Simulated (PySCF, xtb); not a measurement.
Al(H)(OH)2(AsH3) (AlAsH₆O₂), SMILES [AsH3].[OH][AlH][OH] (of its parts, which are bonded in the computed structure), neutral, multiplicity 1. The values are those of a single conformer.

Harmonic wavenumbers (cm⁻¹) from GFN2-xTB run with xtb 6.7.1 at its own minimum, in rising order: 61, 111, 121, 138, 170, 194, 217, 358, 417, 439, 448, 519, 640, 751, 928, 972, 1013, 1028, 1849, 1949, 1972, 2000, 3774, 3782.

### Question
What does PBE-D3(BJ)/def2-SVP (PySCF) give at its own minimum? (Estimate from the structure and the level; the computed values follow.)

### Answer
66, 99, 129, 161, 219, 259, 266, 303, 321, 536, 562, 609, 674, 746, 867, 890, 974, 976, 1893, 2146, 2199, 2215, 3794, 3814. Paired by order, the mean absolute difference is 70 cm⁻¹ and the zero-point energies are 34.1 and 35.3 kcal/mol.
